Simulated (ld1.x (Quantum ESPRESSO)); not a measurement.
PBE ultrasoft dataset for Ag, scalar-relativistic all-electron reference.

The input file (ld1.x (Quantum ESPRESSO) 7.5):

```
&input
   title='Ag', zed=47., rel=1, dft='PBE', iswitch=3,
   config='[Kr] 4d10 4f-2 5s1 5p0',
   nld=4, rlderiv=2.40, eminld=-9.0, emaxld=5.0, deld=0.04
 /
 &inputp
   pseudotype=3, tm=.true., lloc=-1, rcloc=1.20,
   nlcc=.true., rcore=0.95,
   which_augfun='PSQ', rmatch_augfun_nc=.true.,
   file_pseudopw='Ag.UPF', file_wfcaegen='ae.wfc', file_wfcncgen='nc.wfc', file_beta='beta', file_chi='chi', file_wfcusgen='us.wfc'
 /
8
4S  1  0   2.00   0.00  1.20  1.40  0.0
5S  2  0   1.00   0.00  1.20  1.40  0.0
4P  2  1   6.00   0.00  1.50  1.70  0.0
5P  3  1   0.00   0.00  1.50  1.70  0.0
4D  3  2  10.00   0.00  2.05  2.20  0.0
4D  3  2   0.00   2.70  2.05  2.20  0.0
4F  4  3  -2.00   0.30  2.00  2.20  0.0
4F  4  3  -2.00   1.20  2.00  2.20  0.0
 &test
   configts(1)='4s2 4p6 4d10 5s1 5p0'
 /
```

Command:

```bash
ld1.x < Ag.in > Ag.out
```

The program printed (shortened: banner, matrices, multipoles, cross overlaps and the repeated all-electron block are left out):

```
[... start of the log left out ...]
     s(4P/4P) =  1.000000  <r> =   1.0010  <r2> =    1.1499  r(max) =   0.8714
     s(3D/3D) =  1.000000  <r> =   0.3458  <r2> =    0.1425  r(max) =   0.2725
     s(4D/4D) =  1.000000  <r> =   1.4179  <r2> =    2.5077  r(max) =   1.0381
     s(5S/5S) =  1.000000  <r> =   3.1661  <r2> =   11.7172  r(max) =   2.4902
     s(5P/5P) =  1.000000  <r> =   5.3534  <r2> =   35.0967  r(max) =   3.8569

     ------------------------ End of All-electron run ------------------------

     --------------------- Generating US pseudopotential ---------------------

      Generating local potential from pseudized AE potential:
      Matching radius rcloc =   1.2000

      Local pseudo, rcloc= 1.191 Estimated cut-off energy=    17.89 Ry

      Computing core charge for nlcc:

       r > 0.95 : true rho core
       r < 0.95 : rho core = a sin(br)/r    a=   1.34  b=   3.01

      Integrated core pseudo-charge :   0.48
      Wfc-us  4S rcutus= 1.384  Estimated cut-off energy=    28.28 Ry
      Wfc-us  5S rcutus= 1.384  Estimated cut-off energy=    55.78 Ry
      Wfc-us  4P rcutus= 1.690  Estimated cut-off energy=    30.17 Ry
      Wfc-us  5P rcutus= 1.690  Estimated cut-off energy=    56.07 Ry
      Wfc-us  4D rcutus= 2.225  Estimated cut-off energy=    23.92 Ry
      Wfc-us  4D rcutus= 2.225  Estimated cut-off energy=    21.35 Ry
      Wfc-us  4F rcutus= 2.225  Estimated cut-off energy=    28.28 Ry
      Wfc-us  4F rcutus= 2.225  Estimated cut-off energy=    29.10 Ry

 %%%%%%%%%%%%%%%%%%%%%%%%%%%%%%%%%%%%%%%%%%%%%%%%%%%%%%%%%%%%%%%%%%%%%%%%%%%%%%
     Error in routine find_q (1):
     problem finding q
 %%%%%%%%%%%%%%%%%%%%%%%%%%%%%%%%%%%%%%%%%%%%%%%%%%%%%%%%%%%%%%%%%%%%%%%%%%%%%%

     stopping ...
```

The run stopped because no Bessel wave vectors were found that match the logarithmic derivative at the chosen radius.

The run took about 0.62 s on one core of a shared server CPU.
